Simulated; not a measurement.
C2H6GeO, SMILES `C=[CH][GeH2][OH]`, charge 0, multiplicity 1.

**Question.** Give a relaxed structure at PBE0-D4/def2-TZVP. (An estimate is asked.)

**Answer.** The program gave:
Z-matrix (Å, degrees):
```
Ge
C 1 1.938
O 1 1.785 2 108.4
H 1 1.544 2 110.6 3 -120.4
H 1 1.535 2 112.8 3 115.1
C 2 1.328 1 121.7 3 -8.1
H 2 1.088 1 118.9 3 171.6
H 3 0.959 1 112.2 2 -74.6
H 6 1.087 2 122.0 1 179.7
H 6 1.086 2 121.5 1 -0.6
```
This is one stationary point; other conformers may exist.

Wall-clock time of a run on this molecule (10 atoms): PBE0-D4/def2-TZVP relaxation, 21 s. It ran on 4 threads of Arm Neoverse V2. The host was shared, so the time is rough. The program was a development build.
